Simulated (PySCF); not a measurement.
## Electron correlation in Cm³⁺ (curium, charge +3)

[Rn] 5f7, high-spin 8S determinant. Calculation: PySCF 2.14, in cc-pVDZ-X2C (9s8p6d4f1g, 100 functions); scalar relativity by spin-free X2C-1e. Frozen: [Xe] 4f14 5d10; 15 electrons correlated.

MP2 pair energies summed by pair of shells (mhartree):

```csv
pair,energy,share (%)
5f-6p,-168.88,41.1
6p-6p,-98.87,24.1
5f-5f,-87.66,21.4
5f-6s,-26.20,6.4
6s-6p,-24.91,6.1
6s-6s,-3.90,1.0
```

Total MP2 correlation energy: -410.42 mhartree.

Same-spin part -193.43 and opposite-spin part -216.99 mhartree; SCS-MP2 scales them by 1/3 and 6/5 to -324.87 mhartree.
